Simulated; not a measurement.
Ionisation ladder of gadolinium, from Gd to Gd21+. Each ion is in the ground configuration listed by NIST, and IE = E(next ion) - E(this ion). Calculated with a radial shooting solver on a logarithmic mesh with Libxc functionals: scalar-relativistic Kohn-Sham, PBEsol, spin-polarised, spherical densities, finite nucleus; open shells are filled with parallel spins first (spin-orbit coupling, left out, can overturn this in heavy ions); Fermi nuclear charge, rms radius 5.1569 fm.

species          configuration  E (hartree)  IE, Delta-SCF (eV)  IE, NIST (eV)       kind  error (eV)
Gd            [Xe] 4f7 5d1 6s2  -11266.7727               5.966          6.150       exp.      -0.184
Gd+           [Xe] 4f7 5d1 6s1  -11266.5535              12.546          12.08  semi-emp.      +0.470
Gd2+              [Xe] 4f7 5d1  -11266.0924              20.332          20.54  semi-emp.      -0.208
Gd3+                  [Xe] 4f7  -11265.3452              45.459           44.4  semi-emp.      +1.019
Gd4+                  [Xe] 4f6  -11263.6746              72.955              -                      -
Gd5+     [Kr] 4d10 4f6 5s2 5p5  -11260.9936              87.030             89     theory      -1.970
Gd6+     [Kr] 4d10 4f6 5s2 5p4  -11257.7953              101.24            106     theory        -4.8
Gd7+     [Kr] 4d10 4f6 5s2 5p3  -11254.0747              122.69            123     theory        -0.3
Gd8+     [Kr] 4d10 4f6 5s2 5p2  -11249.5659              138.58            144     theory        -5.4
Gd9+     [Kr] 4d10 4f5 5s2 5p2  -11244.4733              157.93            165     theory        -7.1
Gd10+    [Kr] 4d10 4f5 5s2 5p1  -11238.6696              174.48            183     theory        -8.5
Gd11+        [Kr] 4d10 4f5 5s2  -11232.2575              206.12            213     theory        -6.9
Gd12+        [Kr] 4d10 4f4 5s2  -11224.6827              253.25            246     theory        +7.2
Gd13+            [Kr] 4d10 4f5  -11215.3760              249.86            268     theory       -18.1
Gd14+        [Kr] 4d10 4f2 5s2  -11206.1938              284.91            288     theory        -3.1
Gd15+            [Kr] 4d10 4f3  -11195.7234              315.67            319     theory        -3.3
Gd16+            [Kr] 4d10 4f2  -11184.1228              349.55            352     theory        -2.5
Gd17+            [Kr] 4d10 4f1  -11171.2771              384.63            384     theory        +0.2
Gd18+                [Kr] 4d10  -11157.1422              568.26            565     theory        +3.3
Gd19+                 [Kr] 4d9  -11136.2590              605.43            601     theory        +4.4
Gd20+                 [Kr] 4d8  -11114.0097              643.13            639     theory        +4.1
Gd21+                 [Kr] 4d7  -11090.3752              681.30            680     theory        +1.3

Reference values: NIST Atomic Spectra Database (exp. = measured, semi-emp. = semi-empirical, theory = theoretical value adopted there). Errors are taken from the NIST values before rounding. The ionisation energy per charge of the ion left behind rises most, in proportion, at Gd3+ ([Xe] 4f7), from 6.777 to 11.365 eV. Against the entries that are not theoretical the mean signed error is +0.5 % and the largest +3.9 %. Open shells are spherical and high-spin; term and fine-structure splittings are not resolved. Spin-orbit splitting is averaged out at the scalar-relativistic level. Where the value falls from one ion to the next, the NIST configurations are not the lowest of this model. No tabulated value is given for the 4+ ions of Nd, Pm and Eu to Yb, where it belongs to another shell than the one emptied here.

Run times: 23 timed runs behind this took 0.18 to 3.6 s of wall time each (median 0.24 s), on one thread (processor not recorded).
